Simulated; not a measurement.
Values are calculated unless marked as measured or tabulated.
Q: All-electron atom: Po2+ in [Hg] 6p2. Level of theory: Dirac Kohn-Sham, PBE, spin-unpolarised, spherical densities, point nucleus; open shells fill j = l - 1/2 first (a radial shooting solver on a logarithmic mesh with Libxc functionals).

Spin-orbit splittings of the eigenvalues, e(l+1/2) - e(l-1/2), with zeta = 2 splitting/(2l+1) and mean radii in bohr:

| shell | occ. | splitting (eV) | zeta (eV) | <r> j=l-1/2 | <r> j=l+1/2 |
|---|---|---|---|---|---|
| 2p | 6 | 2457 | 1638 | 0.05291 | 0.06208 |
| 3p | 6 | 552.1 | 368.0 | 0.1587 | 0.1754 |
| 3d | 10 | ? | ? | 0.1521 | 0.1571 |
| 4p | 6 | 137.0 | 91.30 | 0.3704 | 0.4052 |
| 4d | 10 | 25.55 | 10.22 | 0.4079 | 0.4189 |
| 4f | 14 | 5.977 | 1.708 | 0.4261 | 0.4321 |
| 5p | 6 | 27.14 | 18.09 | 0.8595 | 0.9469 |
| 5d | 10 | 3.455 | 1.382 | 1.149 | 1.188 |
| 6p | 2 | 3.149 | 2.100 | 2.316 | 2.576 |

Estimate the 3d splitting.

A: 116.5 eV (zeta = 46.61 eV).

Run time: the calculation behind this took 0.21 s (wall time) on one thread (processor not recorded).
